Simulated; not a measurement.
The numbers below are computed, except where a source is named.
Initial-state core-level shifts of the protactinium ion Pa+ when its valence configuration changes from [Rn] 5f2 7s2. Level of theory: scalar-relativistic Kohn-Sham, PBE, spin-polarised, spherical densities, point nucleus; open shells are filled with parallel spins first (spin-orbit coupling, left out, can overturn this in heavy ions) (a radial shooting solver on a logarithmic mesh with Libxc functionals). Shifts are changes of the shell-averaged eigenvalues in eV (positive: less bound).

valence                   1s       3s       3p       4f
7s2 7p2              -15.423  -16.839  -16.833  -16.668
5f2 7s1 7p1           -1.244   -1.247   -1.246   -1.247
5f2 6d1 7s1           +1.343   +1.357   +1.357   +1.351
5f1 7s2 7p1           -7.388   -8.027   -8.025   -7.967
5f1 6d1 7s2           -4.482   -5.076   -5.074   -5.033
5f2 6d1 7p1           +0.047   +0.078   +0.078   +0.069
5f1.5 6d0.5 7s1 7p1   -3.417   -3.704   -3.703   -3.686
5f2 6d2               +2.554   +2.597   +2.597   +2.584
5f3 7s1               +4.993   +5.468   +5.466   +5.448

Time and hardware: 10 timed runs behind this took 0.41 to 0.49 s of wall time each (median 0.46 s), on one thread (processor not recorded).
